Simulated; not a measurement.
Someone proposes this structure and relaxes it. HfF2Cl2, start shape: square planar, trans Cl/F, Cl/F.

```xyz
5

Hf     0.0935     0.0935     0.0000
F      2.5034     0.0935     0.0000
F      0.0935     2.5034     0.0000
Cl    -2.7839     0.0935     0.0000
Cl     0.0935    -2.7839     0.0000
```
Charge 0, spin multiplicity 1.

Calculation: PBE0/def2-TZVP with def2 ECPs, restricted as run.

After 7 energy evaluations the energy has fallen by 142.9 kcal/mol and the intended bonds are there, in a shape that is square planar, trans Cl/F, Cl/F. The end point (C2v): first-order saddle, 150i cm⁻¹. The lowest imaginary mode moves mainly F2, F3. The symmetry of the start probably held the run here.
Pushed off the saddle, the structure relaxes by a further 50.6 kcal/mol and now the bonds are those of the previous point, in a shape that is tetrahedral (now against before: Cl–Hf 2.33 against 2.38 Å; sorted bond angles differing by up to 68°). The end point (C2v): minimum.

Final geometry:
```xyz
5

Hf     0.0610     0.0610     0.0000
F      1.4308     0.2563    -1.2816
F      0.2563     1.4308     1.2816
Cl    -2.0140     0.2659    -1.0451
Cl     0.2659    -2.0140     1.0451
```

Spin–orbit coupling is left out, which matters for heavy atoms. Bonds are judged by distance (1.2 times the sum of covalent radii, 1.32 for bridging hydrogen, 1.5 where pieces are held stiffly; atoms across a flat four-ring of two O, N, S or halogen bridges, and doubly bridged s-block atoms, are not joined).
